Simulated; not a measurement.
Input (B3LYP-D3(BJ)/def2-TZVP):

Input:
```yaml
crystal:
  periodic: [false, false, false]
  atoms:
    - {symbol: Ce, position_ang: [0.02920868, 0.02980802, 0.03582426]}
    - {symbol: O, position_ang: [1.59772247, 0.33046663, -1.33246924]}
    - {symbol: O, position_ang: [-1.59444503, -0.28906721, 1.31889060]}
basis:
  gaussian:
    orbitals: def2-TZVP
hamiltonian:
  xc: b3lyp
  dispersion: d3bj
total_charge: 1
magnetization: {spin_polarized: true, initial_magnetization: 1}
relax: {f_tol: 0.002, max_steps: 150}
```

End of the output:

```
mean field -17018.96081193 eV, -625.4352739725 hartree, gradient 7.7e-5 eV, S^2 0.752132; 0 other end points of the search recorded, 0 dependent functions left out
the calculation of the forces begins
reference -17018.96103063 eV, -625.4352820094 hartree; 23, 22 occupied and 132, 133 virtual orbitals, 1174 factors
relax step   6: F+E_penalty+E_count = -17019.03655846 eV  Δ(F+E_penalty+E_count) = -2.043e-6 eV  max|allowed force component| = 9.259e-5 eV/Å  Δτ_max = 0.0003 Å  (34 SCF iters, accepted)
integrals: 0.09 GiB planned
1174 factors; their error is unknown
mean field: 0.98 GiB planned
mean field -17018.96081193 eV, -625.4352739725 hartree, gradient 7.7e-5 eV, S^2 0.752132; 1 other end points of the search recorded, 0 dependent functions left out
the calculation of the forces begins
reference -17018.96103063 eV, -625.4352820094 hartree; 23, 22 occupied and 132, 133 virtual orbitals, 1174 factors
Total energy: -17019.03677716 eV, -625.4380656431 hartree
Atom 0 at     0.010823     0.023734     0.007409 Å, force     0.000093     0.000022    -0.000007 eV/Å
Atom 1 at     1.346897     0.283017    -1.102692 Å, force    -0.000038    -0.000009    -0.000004 eV/Å
Atom 2 at    -1.325234    -0.235543     1.117529 Å, force    -0.000054    -0.000013     0.000011 eV/Å
Dipole moment:    -0.000009    -0.000003    -0.000010 e Å
```
